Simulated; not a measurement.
Species: the radium ion Ra4+. Configuration: [Hg] 6p4. Calculated with a radial shooting solver on a logarithmic mesh with Libxc functionals: Dirac Kohn-Sham, HCTH/407, spin-unpolarised, spherical densities, finite nucleus; open shells fill j = l - 1/2 first; Fermi nuclear charge, rms radius 5.7211 fm.

Spin-orbit splittings of the eigenvalues, e(l+1/2) - e(l-1/2), with zeta = 2 splitting/(2l+1) and mean radii in bohr:

| shell | occ. | splitting (eV) | zeta (eV) | <r> j=l-1/2 | <r> j=l+1/2 |
|---|---|---|---|---|---|
| 2p | 6 | 3074 | 2050 | 0.04921 | 0.05889 |
| 3p | 6 | 700.2 | 466.8 | 0.1480 | 0.1655 |
| 3d | 10 | 145.5 | 58.20 | 0.1430 | 0.1483 |
| 4p | 6 | 178.6 | 119.1 | 0.3427 | 0.3783 |
| 4d | 10 | 33.26 | 13.31 | 0.3773 | 0.3883 |
| 4f | 14 | 8.296 | 2.370 | 0.3839 | 0.3895 |
| 5p | 6 | 39.43 | 26.29 | 0.7660 | 0.8466 |
| 5d | 10 | 5.664 | 2.266 | 0.9709 | 1.001 |
| 5f | 0 | 0.4741 | 0.1354 | 1.689 | 1.719 |
| 6p | 4 | 6.806 | 4.538 | 1.798 | 1.987 |
| 6d | 0 | 0.7463 | 0.2985 | 2.594 | 2.658 |
| 7p | 0 | 1.886 | 1.257 | 3.677 | 3.932 |

The run behind this needed 0.19 s of wall time on one thread of AMD EPYC 7R43. The host was shared with other jobs.
